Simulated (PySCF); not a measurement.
C7H7O (SMILES Cc1c[c]c(O)cc1), doublet, geometry from GFN2-xTB; MP2/STO-3G (PySCF).

This input is right and runs as meant.

Input for PySCF:
```python
from pyscf import gto, scf, mp

mol = gto.M(
    atom='''
C    -2.817685   -0.323967   -0.283078
C    -1.338074   -0.154381   -0.115965
C    -0.452404   -0.500559   -1.128259
C     0.910877   -0.338040   -0.990529
C     1.445387    0.188091    0.190179
O     2.794706    0.334896    0.294889
C     0.543070    0.519666    1.168180
C    -0.803718    0.372181    1.064960
H    -3.046782   -1.321602   -0.654552
H    -3.200551    0.398726   -1.004144
H    -3.337468   -0.175067    0.659952
H    -0.841916   -0.909441   -2.049815
H     1.597981   -0.608757   -1.777731
H     3.007172    0.705653    1.159234
H    -1.460804    0.653377    1.875014
''',
    basis='sto-3g',
    charge=0,
    spin=1,
    verbose=4,
)

mf = scf.UHF(mol)
mf.kernel()

pt = mp.MP2(mf)
pt.kernel()
print('E(MP2) = %.10f' % pt.e_tot)
```

It converges to -340.06659 Eh. This MP2 energy rests on the UHF solution reached from the default guess (-339.65458 Eh, <S^2> = 0.83), which is not the lowest one: an earlier SCF cycle passes through -339.65786 Eh.

Edit:
```diff
 mf = scf.UHF(mol)
-mf.kernel()
```

Predict the outcome of the edited job.

The SCF wasn't run ahead of the correlated step. The program accepts it and gives the same energy as the correct input, -340.06659 Eh, so here the slip does no harm.

Edit:
```diff
     spin=1,
+    max_memory=4,
 )
```

Predict the outcome of the edited job.

max_memory was typed in GB, but PySCF reads MB. The program accepts it and gives the same energy as the correct input, -340.06659 Eh, so here the slip does no harm.

Edit:
```diff
 mf = scf.UHF(mol)
+mf.max_cycle = 2
 mf.kernel()
```

What does the program do after this edit?

The correlated step ran on an unconverged SCF. The run doesn't converge: `SCF not converged.`.

Edit:
```diff
 ''',
-    basis='sto-3g',
+    basis='stto-3g',
     charge=0,
```

What happens when this is run?

The basis name is misspelt as stto-3g. The program stops before any SCF cycle: `pyscf.lib.exceptions.BasisNotFoundError: stto-3g`.
